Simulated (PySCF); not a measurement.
PySCF was given this input:
```python
from pyscf import gto, scf, dft

mol = gto.M(
    atom='''
Cl    2.103286    0.360991    0.018303
C     0.552264   -0.364825   -0.001240
C    -0.552264    0.364825    0.001240
Cl   -2.103286   -0.360991   -0.018303
H     0.558290   -1.443262   -0.015389
H    -0.558290    1.443262    0.015389
''',
    basis='3-21g',
    charge=0,
    spin=0,
    verbose=4,
)

mf = dft.RKS(mol)
mf.xc = 'pbe'
mf.kernel()
mf.analyze()
```

Task: What does this run give for the HOMO energy, HOMO-LUMO gap, total energy, number of basis functions, nuclear repulsion energy, dipole moment?

Result: 
The HOMO energy is -6.15 eV. The HOMO-LUMO gap is 4.93 eV and the total energy comes out as -992.420216 Ha. The number of basis functions is 48. The nuclear repulsion energy comes out as 176.7943 Eh and the dipole moment is 0.00 D.
